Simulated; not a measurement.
Compare A (`C#CN(C)[SiH3]`) with its isomer B (`NC#CC[SiH3]`).

Isolated molecules relaxed with PBE0-D4/def2-TZVP; ΔE leaves out vibrations. CCSD(T)/CBS adds triple-zeta CCSD(T) − MP2 to the extrapolated MP2 energy (def2 sets, frozen cores). Functionals use def2-TZVPP. B3LYP here is the variant with VWN-RPA as its local correlation; programs differ in this. Each species was taken in one conformer, which may not be the lowest.

(1) Which isomer does CCSD(T)/CBS put lower? Give the gap. (Best estimate.)

(2) Give E(B) − E(A) in kcal/mol with HF/def2-TZVPP, CCSD(T)/def2-TZVPP, CCSD/def2-TZVPP, CCSD(T)/def2-SVP, B3LYP, ωB97M-V, PBE-D4. (An estimate is asked.)

(3) Does the order hold for the free energy at 298.15 K (harmonic terms from PBE0-D4)? (Estimate.)

Largest T1 diagnostic: 0.012.

## Answers

(1) The calculation gave: A, by 2.2 kcal/mol.

(2) Computed: HF/def2-TZVPP 3.4, CCSD(T)/def2-TZVPP 2.5, CCSD/def2-TZVPP 2.4, CCSD(T)/def2-SVP 2.5, B3LYP 1.0, ωB97M-V 1.3, PBE-D4 -1.0. The order is the other way round with PBE-D4.

(3) The calculation gave: Yes: G(B) − G(A) = +2.5 kcal/mol, for one conformer each.

In def2-TZVPP, CCSD(T) changes the Hartree–Fock value by −0.9 kcal/mol (the triples alone add +0.1 kcal/mol) and MP2 changes it by −0.8 kcal/mol. The D4 term adds +1.2 kcal/mol with B3LYP and +0.6 kcal/mol with PBE0; it sums over pairs of atoms, weighted by their polarisabilities, and B3LYP, whose exchange is more repulsive, gets the larger term.

Wall-clock times of runs on species here (12 atoms): PBE-D4/def2-TZVPP single point (2 runs), 2 to 3.4 s each; CCSD(T)/def2-SVP single point (2 runs), 3.9 to 6 s each; PBE0-D4/def2-TZVP relaxation (2 runs), 25 to 32 s each; PBE0-D4/def2-TZVP vibrational analysis (2 runs), 2.2 min each. They ran on 4 threads of AMD EPYC 7B13 or AMD EPYC 7R13. The hosts were shared with other jobs. The program was a development build.
